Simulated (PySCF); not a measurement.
Isomers of C7H15OPS, from PBE0-D3(BJ)/def2-SVP geometry optimisation, gas phase in PySCF. One conformer each, no zero-point energy, no frequencies.

Question: Which is lowest in electronic energy at this level?
A. `[CH2:1]=[CH:2][CH2:3][P@:4](=[O:5])([CH2:6][CH3:7])[CH2:8][S:9][CH3:10]` with C1–C2–C3–P4 119°, C2–C3–P4–O5 58°, C3–P4–C6–C7 -57°, C3–P4–C8–S9 172°, P4–C8–S9–C10 71°: A = 1761, B = 575.5, C = 503.9 MHz, dipole 2.87 D
B. `[CH3:1][C:2](=[O:3])[CH2:4][P@@H:5](=[S:6])[CH2:7][CH:8]([CH3:9])[CH3:10]` with C1–C2–C4–P5 88°, C2–C4–P5–S6 -71°, C4–P5–C7–C8 154°, P5–C7–C8–C9 -69°: A = 1356, B = 628.2, C = 507.9 MHz, dipole 2.67 D
C. `[OH:1][CH2:2][P:3]1(=[S:4])[CH2:5][CH2:6][CH2:7][CH2:8][CH2:9][CH2:10]1` with H–O1–C2–P3 -44°, O1–C2–P3–S4 51°, C2–P3–C5–C6 -170°, P3–C5–C6–C7 -77°, C5–C6–C7–C8 59°, C6–C7–C8–C9 -74°: A = 1501, B = 708.1, C = 649.4 MHz, dipole 4.48 D

Answer: C. That is `C1CCP(CCC1)(CO)=S`, 6.9 kcal/mol below the next.

| SMILES | mapped SMILES | E (Eh) | relative (kcal/mol) | relative (kJ/mol) | dipole (D) |
| --- | --- | --- | --- | --- | --- |
| OCP1(=S)CCCCCC1 | [OH:1][CH2:2][P:3]1(=[S:4])[CH2:5][CH2:6][CH2:7][CH2:8][CH2:9][CH2:10]1 | -1089.44391 | 0.0 | 0.0 | 4.48 |
| CC(=O)C[P@@H](=S)CC(C)C | [CH3:1][C:2](=[O:3])[CH2:4][P@@H:5](=[S:6])[CH2:7][CH:8]([CH3:9])[CH3:10] | -1089.43295 | 6.9 | 28.8 | 2.67 |
| C=CC[P@](=O)(CC)CSC | [CH2:1]=[CH:2][CH2:3][P@:4](=[O:5])([CH2:6][CH3:7])[CH2:8][S:9][CH3:10] | -1089.40452 | 24.7 | 103.4 | 2.87 |

As drawn, the lowest has an O–H bond, which the highest lacks; the highest has a P=O bond and a C=C bond outside aromatic rings, which the lowest lacks.

Run times: 3 timed runs behind this (PBE0-D3(BJ)/def2-SVP geometry optimisation; inputs of 25 atoms) took 5.1 to 7.4 min of wall time each, on one thread of various Arm Neoverse processors. The hosts were shared with other jobs.
